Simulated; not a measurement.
PBE against PBE0 for Si(Me)2(OMe)2. Each level is taken at its own relaxed geometries (where no basis is named, def2-SVP; DFT functionals carry a dispersion term only where D3 is named).

The structure compared is the lowest at PBE0 among those that both levels reach and that pass the checks made (modes over 15 cm⁻¹, clear bonding, no singlet with degenerate open orbitals and, where defined, T1 under 0.022 for singlets or 0.03 for open shells and <S²> within 0.1 of the pure value). Its geometry at PBE:

```xyz
19

C     -1.9301    -1.4067     0.6091
O     -0.6411    -0.8918     0.8423
Si     0.0745     0.4123     0.0428
C     -0.6993     2.0437     0.5435
C      0.0163     0.1249    -1.8196
O      1.6506     0.4606     0.6097
C      2.5504    -0.6277     0.5582
H     -2.0852    -2.2981     1.2534
H     -2.0826    -1.7286    -0.4489
H     -2.7351    -0.6738     0.8558
H     -1.7724     2.0854     0.2651
H     -0.1876     2.8944     0.0492
H     -0.6206     2.1854     1.6400
H      0.4875    -0.8413    -2.0941
H      0.5552     0.9321    -2.3569
H     -1.0259     0.1086    -2.2010
H      3.4719    -0.3547     1.1142
H      2.1234    -1.5443     1.0237
H      2.8500    -0.8806    -0.4865
```
Charge 0, spin multiplicity 1.

| quantity | PBE | r2SCAN | PBE0 |
|---|---|---|---|
| mean C–H bond of the singlet (Å) | 1.112 | 1.104 | [?] |
| mean C–Si bond of the singlet (Å) | 1.880 | 1.866 | [?] |
| mean O–C bond of the singlet (Å) | 1.410 | 1.406 | [?] |
| mean O–Si bond of the singlet (Å) | 1.682 | 1.667 | [?] |
| highest mode of the singlet (cm⁻¹) | 3085 | 3148 | [?] |
| harmonic zero-point energy of the singlet (kcal/mol) | 96.48 | 99.07 | [?] |

Question: Estimate the withheld PBE0 values from the levels shown.

Answer: 
- mean C–H bond of the singlet (Å), PBE0: 1.103
- mean C–Si bond of the singlet (Å), PBE0: 1.867
- mean O–C bond of the singlet (Å), PBE0: 1.396
- mean O–Si bond of the singlet (Å), PBE0: 1.665
- highest mode of the singlet (cm⁻¹), PBE0: 3172
- harmonic zero-point energy of the singlet (kcal/mol), PBE0: 99.76

PBE − PBE0: mean C–H bond of the singlet (Å) +0.009; mean C–Si bond of the singlet (Å) +0.012; mean O–C bond of the singlet (Å) +0.014; mean O–Si bond of the singlet (Å) +0.018; highest mode of the singlet (cm⁻¹) -87; harmonic zero-point energy of the singlet (kcal/mol) -3.28.

Singlets are unrestricted at PBE, r2SCAN, PBE0. Only some starts were tried; other isomers or loose complexes may lie lower. Multiplicity 3 is left out (a mode under 15 cm⁻¹ at PBE). Multiplicity 5 is left out (unconverged or unlike at the two levels, or too high above the lowest end found). Modes are matched by rank, not by symmetry. 

PBE0 is itself an approximate functional, so these are differences between two approximations. Differences are taken before rounding.
Bonds are judged by distance (1.2 times the sum of covalent radii, 1.32 for bridging hydrogen, 1.5 where pieces are held stiffly; atoms across a flat four-ring of two O, N, S or halogen bridges, and doubly bridged s-block atoms, are not joined).
